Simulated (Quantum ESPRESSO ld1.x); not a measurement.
Question: This ld1.x (Quantum ESPRESSO 7.5) run is given with its output. Can the result be used, and if not, why?

```
 &input
    atom='Mo',
    iswitch=1,
    rel=1,
    lsd=1,
    dft='SLA-VWN',
    config='[Kr] 5s0.5 5s0.5 4d3 4d3',
    verbosity='high',
    prefix='ld1',
    max_out_wfc=37,
    file_charge='ld1.rho',
 /
```

```
     Program LD1 v.7.5 starts

     Message from routine scf:
     warning: convergence not achieved
     --------------------------- All-electron run ----------------------------

     scalar relativistic calculation

     atomic number is 42.00
     dft =SLA-VWN   lsd =1 sic =0 latt =0  beta=0.20 tr2=1.0E-14
     Exchange-correlation= SLA-VWN
                           (   1   2   0   0   0   0   0)
     mesh =2043 r(mesh) =  99.31835 a.u. xmin = -8.00 dx = 0.00800
     1 Ry =  13.60569312 eV, c = 137.03599908

     n l     nl                  e(Ry)          e(Ha)          e(eV)
     1 0     1S 1( 1.00)   -1454.362368652    -727.181184326 -19787.6080775
     2 0     2S 1( 1.00)    -204.964159766    -102.482079883  -2788.6794590
     2 1     2P 1( 3.00)    -183.314474216     -91.657237108  -2494.1204812
     3 0     3S 1( 1.00)     -34.359038078     -17.179519039   -467.4785281
     3 1     3P 1( 3.00)     -27.264365199     -13.632182599   -370.9505861
     4 0     4S 1( 1.00)      -4.145652967      -2.072826484    -56.4044821
     4 1     4P 1( 3.00)      -2.253514659      -1.126757329    -30.6606289
     3 2     3D 1( 5.00)     -15.682310382      -7.841155191   -213.3687025
     5 0     5S 1( 0.50)       0.016176345       0.008088172      0.2200904
     5 0     5S 2( 0.50)       0.016176345       0.008088172      0.2200904
     4 2     4D 1( 3.00)       0.016784609       0.008392304      0.2283662
     4 2     4D 2( 3.00)       0.016784609       0.008392304      0.2283662
     1 0     1S 2( 1.00)   -1454.362368652    -727.181184326 -19787.6080775
     2 0     2S 2( 1.00)    -204.964159766    -102.482079883  -2788.6794590
     2 1     2P 2( 3.00)    -183.314474216     -91.657237108  -2494.1204812
     3 0     3S 2( 1.00)     -34.359038078     -17.179519039   -467.4785281
     3 1     3P 2( 3.00)     -27.264365199     -13.632182599   -370.9505861
     4 0     4S 2( 1.00)      -4.145652967      -2.072826484    -56.4044821
     4 1     4P 2( 3.00)      -2.253514659      -1.126757329    -30.6606289
     3 2     3D 2( 5.00)     -15.682310382      -7.841155191   -213.3687025

     final scf error:  5.1E+01 reached in 201 iterations

     Etot =   -7796.951851 Ry,   -3898.475925 Ha, -106082.934179 eV
     Total magnetization:    0.00 Bohr mag.

     Ekin =    8571.385407 Ry,    4285.692703 Ha,  116619.639486 eV
     Encl =  -19179.786887 Ry,   -9589.893443 Ha, -260954.294543 eV
     Eh   =    3043.070263 Ry,    1521.535131 Ha,   41403.080149 eV
     Exc  =    -231.620634 Ry,    -115.810317 Ha,   -3151.359271 eV
```

Answer: No. The cycle did not converge: in the last iteration no bound solution was found for 4d down, 4d up, 5s down, 5s up (the eigenvalue is printed as zero or positive). The species is Mo- with 43 electrons. In a local or semilocal functional the extra electron of a negative ion sees its own charge, the potential lacks the -1/r tail, and the highest level tends to rise to zero. The printed total energy is meaningless.

The run behind this lasted 5.2 s of wall time on one thread (processor not recorded).
